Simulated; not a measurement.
Ionisation ladder of radon, from Rn to Rn21+. Each ion is in the ground configuration listed by NIST, and IE = E(next ion) - E(this ion). All-electron calculation, scalar-relativistic Kohn-Sham, LDA (Slater exchange, VWN5 correlation), spin-polarised, spherical densities, finite nucleus; open shells are filled with parallel spins first (spin-orbit coupling, left out, can overturn this in heavy ions); Fermi nuclear charge, rms radius 5.6915 fm. Program: a radial shooting solver on a logarithmic mesh with Libxc functionals.

Rn: configuration [Rn]; E (hartree) -23535.2235; IE, Delta-SCF (eV) 11.810; <r> HOMO (bohr) 2.48; IE, NIST (eV) 10.749; kind exp.; error (eV) +1.062
Rn+: configuration [Hg] 6p5; E (hartree) -23534.7894; IE, Delta-SCF (eV) 20.139; <r> HOMO (bohr) 2.35; IE, NIST (eV) 19.0; kind theory; error (eV) +1.149
Rn2+: configuration [Hg] 6p4; E (hartree) -23534.0494; IE, Delta-SCF (eV) 29.020; <r> HOMO (bohr) 2.25; IE, NIST (eV) 29; kind semi-emp.; error (eV) -0.380
Rn3+: configuration [Hg] 6p3; E (hartree) -23532.9829; IE, Delta-SCF (eV) 40.736; <r> HOMO (bohr) 2.15; IE, NIST (eV) 37; kind theory; error (eV) +3.836
Rn4+: configuration [Hg] 6p2; E (hartree) -23531.4859; IE, Delta-SCF (eV) 50.964; <r> HOMO (bohr) 2.08; IE, NIST (eV) 53; kind theory; error (eV) -1.936
Rn5+: configuration [Hg] 6p1; E (hartree) -23529.6130; IE, Delta-SCF (eV) 61.445; <r> HOMO (bohr) 2.02; IE, NIST (eV) 64; kind theory; error (eV) -2.555
Rn6+: configuration [Hg]; E (hartree) -23527.3549; IE, Delta-SCF (eV) 92.004; <r> HOMO (bohr) 1.68; IE, NIST (eV) 88; kind theory; error (eV) +4.004
Rn7+: configuration [Xe] 4f14 5d10 6s1; E (hartree) -23523.9739; IE, Delta-SCF (eV) 105.97; <r> HOMO (bohr) 1.64; IE, NIST (eV) 102; kind theory; error (eV) +4.0
Rn8+: configuration [Xe] 4f14 5d10; E (hartree) -23520.0797; IE, Delta-SCF (eV) 156.91; <r> HOMO (bohr) 1.04; IE, NIST (eV) 154; kind theory; error (eV) +2.9
Rn9+: configuration [Xe] 4f14 5d9; E (hartree) -23514.3134; IE, Delta-SCF (eV) 177.45; <r> HOMO (bohr) 1.02; IE, NIST (eV) 174; kind theory; error (eV) +3.6
Rn10+: configuration [Xe] 4f14 5d8; E (hartree) -23507.7921; IE, Delta-SCF (eV) 198.49; <r> HOMO (bohr) 1.00; IE, NIST (eV) 195; kind theory; error (eV) +3.5
Rn11+: configuration [Xe] 4f14 5d7; E (hartree) -23500.4976; IE, Delta-SCF (eV) 219.98; <r> HOMO (bohr) 0.986; IE, NIST (eV) 218; kind theory; error (eV) +2.0
Rn12+: configuration [Xe] 4f14 5d6; E (hartree) -23492.4136; IE, Delta-SCF (eV) 241.84; <r> HOMO (bohr) 0.971; IE, NIST (eV) 240; kind theory; error (eV) +1.8
Rn13+: configuration [Xe] 4f14 5d5; E (hartree) -23483.5260; IE, Delta-SCF (eV) 269.87; <r> HOMO (bohr) 0.955; IE, NIST (eV) 264; kind theory; error (eV) +5.9
Rn14+: configuration [Xe] 4f14 5d4; E (hartree) -23473.6083; IE, Delta-SCF (eV) 293.17; <r> HOMO (bohr) 0.942; IE, NIST (eV) 293; kind theory; error (eV) +0.2
Rn15+: configuration [Xe] 4f14 5d3; E (hartree) -23462.8344; IE, Delta-SCF (eV) 316.86; <r> HOMO (bohr) 0.929; IE, NIST (eV) 317; kind theory; error (eV) -0.1
Rn16+: configuration [Xe] 4f14 5d2; E (hartree) -23451.1900; IE, Delta-SCF (eV) 340.90; <r> HOMO (bohr) 0.916; IE, NIST (eV) 342; kind theory; error (eV) -1.1
Rn17+: configuration [Xe] 4f14 5d1; E (hartree) -23438.6622; IE, Delta-SCF (eV) 365.23; <r> HOMO (bohr) 0.904; IE, NIST (eV) 367; kind theory; error (eV) -1.8
Rn18+: configuration [Xe] 4f14; E (hartree) -23425.2403; IE, Delta-SCF (eV) 487.07; <r> HOMO (bohr) 0.800; IE, NIST (eV) 488; kind theory; error (eV) -0.9
Rn19+: configuration [Kr] 4d10 4f14 5s2 5p5; E (hartree) -23407.3407; IE, Delta-SCF (eV) 514.61; <r> HOMO (bohr) 0.793; IE, NIST (eV) 520; kind theory; error (eV) -5.4
Rn20+: configuration [Kr] 4d10 4f14 5s2 5p4; E (hartree) -23388.4292; IE, Delta-SCF (eV) 542.14; <r> HOMO (bohr) 0.785; IE, NIST (eV) 550; kind theory; error (eV) -7.9
Rn21+: configuration [Kr] 4d10 4f14 5s2 5p3; E (hartree) -23368.5060; IE, Delta-SCF (eV) 575.90; <r> HOMO (bohr) 0.778; IE, NIST (eV) 580; kind theory; error (eV) -4.1

Reference values: NIST Atomic Spectra Database (exp. = measured, semi-emp. = semi-empirical, theory = theoretical value adopted there). Errors are taken from the NIST values before rounding. The ionisation energy per charge of the ion left behind rises most, in proportion, at Rn8+ ([Xe] 4f14 5d10), from 13.246 to 17.434 eV. Open shells are spherical and high-spin; term and fine-structure splittings are not resolved. Spin-orbit splitting is averaged out at the scalar-relativistic level.

Cost: 23 timed runs behind this needed 0.25 to 0.32 s of wall time each (median 0.27 s), on one thread (processor not recorded).
